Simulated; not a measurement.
Consider the ligand exchange at the Si–O bond: `N=C(F)O[SiH3]` + `[OH][GaH][Br]` → `[SiH3][O][GaH][Br]` + `N=C(O)F`.

Program: an electronic-structure code. Geometries: PBE0-D4/def2-TZVP. ΔE: electronic, gas phase. CCSD(T)/CBS adds triple-zeta CCSD(T) − MP2 to the extrapolated MP2 energy (def2 sets, frozen cores). Functionals use def2-TZVPP. B3LYP here is the variant with VWN-RPA as its local correlation; programs differ in this. For Br, Ga outer-core shells are correlated without core-valence functions, which leaves a few kJ/mol of doubt a bond. Scalar relativity is left out up to krypton. Each species was taken in one conformer, which may not be the lowest.

Q: Is it downhill or uphill in electronic energy at CCSD(T)/CBS, and by how much? (An estimate is asked.)

A: Computed: Downhill: ΔE = -33.5 kJ/mol.

Q: What do these levels give: LDA (SPW92), PBE-D4, BLYP-D4, B97M-V, B3LYP-D4, ωB97M-V, PBE-QIDH, r2SCAN, RPA@PBE/def2-TZVPP, SCS-MP2/def2-TZVPP, CCSD(T)/def2-TZVPP, HF/def2-QZVPP? (Best estimate.)

A: Computed: LDA (SPW92) -29.3, PBE-D4 -31.0, BLYP-D4 -31.3, B97M-V -36.7, B3LYP-D4 -35.0, ωB97M-V -34.2, PBE-QIDH -36.8, r2SCAN -34.0, RPA@PBE/def2-TZVPP -34.9, SCS-MP2/def2-TZVPP -37.0, CCSD(T)/def2-TZVPP -35.6, HF/def2-QZVPP -42.9 kJ/mol.

Q: What do rigid-rotor, harmonic-oscillator terms from PBE0-D4/def2-TZVP frequencies (298.15 K, 1 bar) make of the CCSD(T)/CBS value? (Estimate.)

A: Computed: ΔZPE = +2.3 kJ/mol, ΔH = -31.0 kJ/mol, ΔS = 7 J/(mol·K), ΔG = -33.0 kJ/mol. Modes under 50 cm⁻¹ make the entropy rough.

Largest T1 diagnostic among the species: 0.013.

At CCSD(T), def2-SVP lies −11.9 kJ/mol from the extrapolated value and def2-TZVPP −2.1 kJ/mol. In def2-TZVPP, CCSD(T) changes the Hartree–Fock value by +7.9 kJ/mol (the triples alone add +1.5 kJ/mol) and MP2 changes it by +7.4 kJ/mol.

Wall-clock times of runs on species here (5 to 9 atoms): BLYP-D4/def2-TZVPP single point (4 runs), 1 to 4.6 s each; PBE0-D4/def2-TZVPP single point (4 runs), 1.2 to 7.5 s each; CCSD(T)/def2-SVP single point (4 runs), 1.9 to 12 s each; wB97M-V/def2-TZVPP single point (4 runs), 4.7 to 26 s each; PBE0-D4/def2-TZVP relaxation (4 runs), 15 s to 2.7 min each; PBE0-D4/def2-TZVP vibrational analysis (4 runs), 36 s to 3.4 min each. They ran on 2 to 4 threads of Arm Neoverse V2 or Intel Xeon Platinum 8488C (where recorded). Some hosts were shared, so the times are rough. The program was a development build.
